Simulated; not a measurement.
Computed with an electronic-structure code on PBE0-D4/def2-TZVP structures; ΔE is electronic, products minus reactants. CCSD(T)/CBS is the MP2 limit (def2-TZVPP, def2-QZVPP) plus CCSD(T) − MP2 in def2-TZVPP, frozen cores. DFT in def2-TZVPP. B3LYP here is the variant with VWN-RPA as its local correlation; programs differ in this. Each species was taken in one conformer, which may not be the lowest.

`NCN[SiH3]` + `CBN[SiH3]` → `CBN([SiH3])[SiH3]` + `NCN`  (ligand exchange at the Si–N bond)

`NCN[SiH3]`:

```xyz
12

N    -0.925    1.760   -0.575
C     0.044    0.959    0.143
N     0.208   -0.305   -0.522
Si    0.524   -1.790    0.272
H    -0.975    2.698   -0.198
H    -1.845    1.341   -0.512
H    -0.233    0.741    1.187
H     0.976    1.540    0.181
H     0.426   -0.200   -1.502
H     1.880   -1.914    0.889
H     0.383   -2.872   -0.737
H    -0.464   -1.959    1.373
```

`CBN[SiH3]`:

Z-matrix (Å, degrees):
```
C
B 1 1.567
H 1 1.096 2 109.8
H 1 1.094 2 115.7 3 -122.1
H 1 1.095 2 109.9 3 115.5
N 2 1.407 1 122.4 3 121.5
H 2 1.203 1 120.0 3 -58.4
Si 6 1.744 2 127.3 1 0.0
H 6 1.009 2 116.8 1 -179.9
H 8 1.486 6 111.6 2 -60.8
H 8 1.486 6 111.5 2 60.4
H 8 1.486 6 107.1 2 179.8
```

`CBN([SiH3])[SiH3]`:

Cartesian coordinates in Å:
```
C -0.102 -2.124 0.794
B -0.742 -0.764 0.366
N -0.063 0.379 -0.133
Si -1.114 1.738 -0.488
Si 1.650 0.567 -0.422
H 0.982 -2.197 0.704
H -0.377 -2.340 1.833
H -0.551 -2.934 0.207
H -1.943 -0.652 0.467
H -2.080 1.397 -1.561
H -0.249 2.858 -0.951
H -1.852 2.167 0.724
H 2.371 -0.702 -0.167
H 2.199 1.629 0.460
H 1.869 0.978 -1.834
```

`NCN`:

```xyz
9

N    -1.276    0.002    0.412
C    -0.089    0.418   -0.289
N     0.997   -0.554   -0.228
H    -1.506   -0.950    0.150
H    -1.124    0.007    1.413
H     0.185    1.409    0.098
H    -0.340    0.549   -1.346
H     1.722   -0.329   -0.900
H     1.431   -0.553    0.688
```

```tsv
level	ΔE (kcal/mol)	difference from CCSD(T)/CBS
ωB97M-V	2.1	0.6
B2PLYP	2.8	1.3
r2SCAN	2.5	1.0
PBE0	2.7	1.2
B3LYP	3.7	2.2
HF/def2-TZVPP	3.7	2.2
MP2/def2-TZVPP	1.5	0.0
SCS-MP2/def2-TZVPP	1.8	0.3
CCSD/def2-TZVPP	1.8	0.3
CCSD(T)/def2-TZVPP	1.4	-0.1
HF/def2-QZVPP	3.7	2.2
MP2/def2-QZVPP	1.5	0.0
SCS-MP2/def2-QZVPP	1.9	0.4
HF/CBS(def2)	3.6	2.1
MP2/CBS(def2)	1.6	0.1
CCSD/CBS(def2)	1.9	0.4
CCSD(T)/CBS	1.5	0
```

Largest T1 diagnostic among the species: 0.012.

In def2-TZVPP, CCSD(T) changes the Hartree–Fock value by −2.3 kcal/mol (the triples alone add −0.4 kcal/mol) and MP2 changes it by −2.2 kcal/mol. The D4 term adds −1.3 kcal/mol with B3LYP and −0.7 kcal/mol with PBE0; it sums over pairs of atoms, weighted by their polarisabilities, and B3LYP, whose exchange is more repulsive, gets the larger term.

CCSD(T)/CBS has its own doubt, a few kJ/mol and more with outer-core shells, so smaller differences from it don't rank the levels.

Wall-clock times of runs on species here (9 to 15 atoms): PBE0-D4/def2-TZVPP single point (4 runs), 1.9 to 9.5 s each on 2 to 4 threads, plus one NVIDIA H100 GPU for one of the runs; B97M-V/def2-TZVPP single point (3 runs), 7.5 to 12 s each on 2 threads, plus one NVIDIA H100 GPU for one of the runs; PBE0-D4/def2-TZVP relaxation (4 runs), 14 to 87 s each on 2 to 4 threads, plus one NVIDIA H100 GPU for one of the runs; PBE0-D4/def2-TZVP vibrational analysis (3 runs), 65 s to 3.5 min each on 2 threads, plus one NVIDIA H100 GPU for one of the runs. They ran on various AMD EPYC and Arm Neoverse processors. The hosts and some GPUs were shared, so the times are rough. The program was a development build.
